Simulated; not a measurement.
Reaction (ligand exchange at the Si–O bond): `[SiH3]O[CH2][AlH][Cl]` + `C[SiH2]O` → `C[SiH2]O[SiH3]` + `O[CH2][AlH][Cl]`

Computed with an electronic-structure code on PBE0-D4/def2-TZVP structures; ΔE is electronic, products minus reactants. CCSD(T)/CBS is the MP2 limit (def2-TZVPP, def2-QZVPP) plus CCSD(T) − MP2 in def2-TZVPP, frozen cores. This one scheme is used for every species. Each species was taken in one conformer, which may not be the lowest.

| species | MP2/CBS(def2) energy (Eh) |
| --- | --- |
| `[SiH3]O[CH2][AlH][Cl]` | -1107.69948 |
| `C[SiH2]O` | -405.91561 |
| `C[SiH2]O[SiH3]` | -696.21285 |
| `O[CH2][AlH][Cl]` | -817.40545 |

Problem. Work out ΔE.

Solution. ΔE = (-696.21285) + (-817.40545) − (-1107.69948) − (-405.91561) = -0.00321 Eh = -8.4 kJ/mol. CCSD(T)/CBS gives -9.4 kJ/mol.

Largest T1 diagnostic among the species: 0.011.

In def2-TZVPP, CCSD(T) changes the Hartree–Fock value by +20.3 kJ/mol (the triples alone add +3.6 kJ/mol) and MP2 changes it by +21.3 kJ/mol. The D4 term adds +3.8 kJ/mol with B3LYP and +2.0 kJ/mol with PBE0; it sums over pairs of atoms, weighted by their polarisabilities, and B3LYP, whose exchange is more repulsive, gets the larger term.

B3LYP here is the variant with VWN-RPA as its local correlation; programs differ in this.

Wall-clock times of runs on species here (8 to 12 atoms): PBE0-D4/def2-TZVPP single point (4 runs), 2.6 to 6.5 s each on 2 to 4 threads; PBE0-D4/def2-TZVP vibrational analysis (3 runs), 94 s to 6.1 min each on 2 threads. They ran on Arm Neoverse V2 or Intel Xeon at 2.6 GHz (where recorded). Some hosts were shared, so the times are rough. The program was a development build.
